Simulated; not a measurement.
Se5+, configuration [Ar] 3d10 4s1 (the NIST ground configuration). Calculated with a radial shooting solver on a logarithmic mesh with Libxc functionals: scalar-relativistic Kohn-Sham, PBE, spin-polarised, spherical densities, finite nucleus; open shells are filled with parallel spins first; Fermi nuclear charge, rms radius 4.14 fm.

Unscreened Slater integrals over Kohn-Sham orbitals (eV). They are taken over the spin-up orbitals. Empty in this configuration: 4p.

| integral | value |
|---|---|
| F0(4s,4s) | 15.914 |
| F0(4s,3d) | 20.014 |
| G2(4s,3d) | 1.9980 |
| F0(4s,3p) | 20.145 |
| G1(4s,3p) | 1.5611 |
| F0(4s,3s) | 20.198 |
| G0(4s,3s) | 1.1508 |
| F0(4s,4p) | 15.042 |
| G1(4s,4p) | 10.233 |
| F0(3d,3d) | 40.241 |
| F2(3d,3d) | 19.173 |
| F4(3d,3d) | 12.041 |
| F0(3d,3p) | 40.812 |
| F2(3d,3p) | 19.569 |
| G1(3d,3p) | 23.754 |
| G3(3d,3p) | 14.681 |
| F0(3d,3s) | 41.271 |
| G2(3d,3s) | 18.116 |
| F0(3d,4p) | 18.303 |
| F2(3d,4p) | 4.4077 |
| G1(3d,4p) | 1.6019 |
| G3(3d,4p) | 1.4853 |
| F0(3p,3p) | 41.780 |
| F2(3p,3p) | 20.943 |
| F0(3p,3s) | 42.229 |
| G1(3p,3s) | 27.932 |
| F0(3p,4p) | 18.408 |
| F2(3p,4p) | 4.1869 |
| G0(3p,4p) | 1.1147 |
| G2(3p,4p) | 1.3070 |
| F0(3s,3s) | 42.734 |
| F0(3s,4p) | 18.446 |
| G1(3s,4p) | 1.2442 |
| F0(4p,4p) | 14.323 |
| F2(4p,4p) | 7.6656 |

The calculation behind this took 6.6 s on one thread (processor not recorded).
